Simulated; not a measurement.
Total energies of Ge6Cl6 prismane (Ge6Cl6) from the program at PBE-D4/def2-SVP, gas phase (1 Eh = 27.2114 eV = 2625.5 kJ/mol). The reference geometry is relaxed at PBE-D4/def2-SVP.

```xyz
12

Ge   -0.598   -0.101    1.882
Cl   -1.259   -0.151    3.977
Ge   -1.198    1.573   -0.075
Cl   -2.511    3.334   -0.097
Ge    1.313    1.300    0.710
Cl    2.726    2.765    1.535
Ge    1.636   -0.546   -0.970
Cl    3.419   -1.197   -2.077
Ge   -0.275   -1.949    0.204
Cl   -0.568   -4.120    0.370
Ge   -0.874   -0.274   -1.753
Cl   -1.811   -0.633   -3.707
```

| state | geometry | energy (Eh) |
| --- | --- | --- |
| charge 0 singlet | reference | -15218.19679 |
| charge 1 doublet | reference | -15217.89881 |
| charge 1 doublet | relaxed at PBE-D4/def2-SVP | -15217.90730 |
| free Ge atom (triplet) | – | -2076.34106 |
| free Cl atom (doublet) | – | -459.79702 |

**Question.** Work out the vertical ionisation energy to the doublet.

**Answer.** E(charge 1 doublet) − E(charge 0 singlet) = -15217.89881 − (-15218.19679) = 0.29798 Eh = 8.11 eV. For comparison, −ε of the highest occupied level is 6.20 eV at this level, 1.91 eV less.

**Question.** How much does the charge 1 doublet relax, and what is the adiabatic ionisation energy?

**Answer.** Relaxation: -15217.89881 − (-15217.90730) = 0.00849 Eh = 0.23 eV. Adiabatic ionisation energy: 0.28949 Eh = 7.88 eV, without zero-point energy. 

**Question.** What is the binding energy per atom against free atoms?

**Answer.** Atoms: 6 × (-2076.34106) + 6 × (-459.79702) = -15216.82848 Eh. Binding: -15216.82848 − (-15218.19679) = 1.36831 Eh = 37.23 eV, or 3.10 eV for each of 12 atoms (no zero-point energy, no counterpoise term).

At PBE-D4/def2-SVP the gap within one spin of the charge 1 doublet nearly closes, so an electron or hole may be smeared out by delocalisation error.

Run times: 3 timed runs behind this (PBE-D4/def2-SVP single point; inputs of 12 atoms) took 3.7 to 21 s of wall time each, on 6 threads of Intel Xeon Platinum 8488C. Launch command: `dft run in.yaml --threads 6 --pin off --events-out ev --progress --plain --max-ram 7833MiB`. The hosts were shared, so the times are rough. The program was a development build.
